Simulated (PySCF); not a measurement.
Isomers of C5H7FOSi, mass 130.025 u with the commonest isotopes. Theory: PBE0/def2-SVPD in PySCF (dipole) on a GFN2-xTB geometry, gas phase. One conformer each, none proved a minimum here; rigid rotors.

Question: Order these by out-of-plane moment Σ m c² = (Ia + Ib − Ic)/2, largest first.
A. `[CH2:1]=[C:2]1[CH2:3][C:4](=[O:5])[Si@@H:6]1[CH2:7][F:8]` with C4–Si6–C7–F8 -172°
B. `[CH:1]#[C:2][Si@@H:3]([CH3:4])[C@H:5]([F:6])[CH:7]=[O:8]` with C2–Si3–C5–F6 69°, Si3–C5–C7–O8 -73°
C. `[F:1][CH2:2][Si@H:3]1[CH:4]=[CH:5][CH:6]=[CH:7][O:8]1` with F1–C2–Si3–C4 82°, C2–Si3–C4–C5 124°, C4–C5–C6–C7 -5°, C6–C7–O8–Si3 9°, C2–Si3–O8–C7 -135°
D. `[CH:1]#[C:2][Si@@H:3]([CH3:4])[C@@H:5]([F:6])[CH:7]=[O:8]` with C2–Si3–C5–F6 56°, Si3–C5–C7–O8 70°
E. `[F:1][C:2]1=[CH:3][C@@H:4]([O:5][SiH3:6])[CH:7]=[CH:8]1` with C3–C4–O5–Si6 160°

Answer: B (120.58 u·Å²), A (23.14 u·Å²), D (20.58 u·Å²), C (20.07 u·Å²), E (18.66 u·Å²).

Question: Order these by radius of gyration √(Σ m r²/M), smallest first.
A. `[F:1][CH2:2][Si@H:3]1[CH:4]=[CH:5][CH:6]=[CH:7][O:8]1` with F1–C2–Si3–C4 82°, C2–Si3–C4–C5 124°, C4–C5–C6–C7 -5°, C6–C7–O8–Si3 9°, C2–Si3–O8–C7 -135°
B. `[CH:1]#[C:2][Si@@H:3]([CH3:4])[C@H:5]([F:6])[CH:7]=[O:8]` with C2–Si3–C5–F6 69°, Si3–C5–C7–O8 -73°
C. `[CH2:1]=[C:2]1[CH2:3][C:4](=[O:5])[Si@@H:6]1[CH2:7][F:8]` with C4–Si6–C7–F8 -172°
D. `[F:1][C:2]1=[CH:3][C@@H:4]([O:5][SiH3:6])[CH:7]=[CH:8]1` with C3–C4–O5–Si6 160°

Answer: B (2.050 Å), A (2.087 Å), C (2.146 Å), D (2.259 Å).

Question: Order these by rotational constant A, largest first.
A. `[CH:1]#[C:2][Si@@H:3]([CH3:4])[C@H:5]([F:6])[CH:7]=[O:8]` with C2–Si3–C5–F6 69°, Si3–C5–C7–O8 -73°
B. `[F:1][CH2:2][Si@H:3]1[CH:4]=[CH:5][CH:6]=[CH:7][O:8]1` with F1–C2–Si3–C4 82°, C2–Si3–C4–C5 124°, C4–C5–C6–C7 -5°, C6–C7–O8–Si3 9°, C2–Si3–O8–C7 -135°
C. `[F:1][C:2]1=[CH:3][C@@H:4]([O:5][SiH3:6])[CH:7]=[CH:8]1` with C3–C4–O5–Si6 160°
D. `[CH2:1]=[C:2]1[CH2:3][C:4](=[O:5])[Si@@H:6]1[CH2:7][F:8]` with C4–Si6–C7–F8 -172°
E. `[CH:1]#[C:2][Si@@H:3]([CH3:4])[C@@H:5]([F:6])[CH:7]=[O:8]` with C2–Si3–C5–F6 56°, Si3–C5–C7–O8 70°

Answer: C (5383 MHz), B (3880 MHz), E (2446 MHz), D (2209 MHz), A (1743 MHz).

```tsv
SMILES	point group	Ia (u·Å²)	Ib (u·Å²)	Ic (u·Å²)	κ	μa (D)	μb (D)	μc (D)
C=C1CC(=O)[Si@@H]1CF	C1	228.79	393.19	575.70	-0.39	0.09	1.88	0.42
FC[Si@H]1C=CC=CO1	C1	130.26	455.99	546.13	-0.88	1.86	0.20	0.77
C#C[Si@@H](C)[C@H](F)C=O	C1	289.99	376.78	425.62	-0.45	1.46	0.21	0.90
C#C[Si@@H](C)[C@@H](F)C=O	C1	206.59	418.38	583.81	-0.57	1.90	0.43	0.10
FC1=C[C@@H](O[SiH3])C=C1	C1	93.89	588.32	644.89	-0.97	1.13	1.29	0.78
```

Run times: 5 timed runs behind this (TDDFT PBE0/def2-SVPD; inputs of 15 atoms) took 20 s to 2.2 min of wall time each (median 52 s), on one thread of various AMD EPYC, Arm Neoverse and Intel Xeon processors. The hosts were shared with other jobs, which can slow a run.
